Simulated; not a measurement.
Reactions of BBrH₄O₂Si (`OB(Br)O[SiH3]`).

Isolated molecules relaxed with PBE0-D4/def2-TZVP; ΔE leaves out vibrations. CBS: MP2 limit from def2 TZ/QZ plus the TZ coupled-cluster correction, frozen cores. For Br, Ga outer-core shells are correlated without core-valence functions, which leaves a few kJ/mol of doubt a bond. Scalar relativity is left out up to krypton. Each species was taken in one conformer, which may not be the lowest.

```
                                                                     reaction  CCSD/CBS(def2) (kJ/mol)  CCSD(T)/CBS(def2) (kJ/mol)
            `OB(Br)O[SiH3]` + `CC1N[SiH2]1` → `CC1[SiH2]N1[SiH3]` + `OB(O)Br`                       24                          24
                    `OB(Br)O[SiH3]` + `CCB(O)S` → `CCB(S)O[SiH3]` + `OB(O)Br`                        5                           5
                      `OB(Br)O[SiH3]` + `CC(N)O` → `CC(O)N[SiH3]` + `OB(O)Br`                       48                          47
                      `OB(Br)O[SiH3]` + `OB(O)F` → `OB(F)O[SiH3]` + `OB(O)Br`                        2                           3
`OB(Br)O[SiH3]` + `[BH2][Ga]([OH])[F]` → `BB(O)Br` + `[OH][Ga]([F])[O][SiH3]`                       81                          80
      `OB(Br)O[SiH3]` + `N[SiH2]O[SiH3]` → `[SiH3]N[SiH2]O[SiH3]` + `OB(O)Br`                       37                          36
```

Largest T1 diagnostic: 0.014, for `[BH2][Ga]([OH])[F]`.

Wall times of runs on species here: PBE0-D4/def2-TZVP vibrational analysis (11 runs), 32 s to 4.2 min each. They ran on 2 to 4 threads of various AMD EPYC, Arm Neoverse and Intel Xeon processors (where recorded), plus one NVIDIA H100 GPU for one of the runs. Some shared hosts and GPUs; development build.
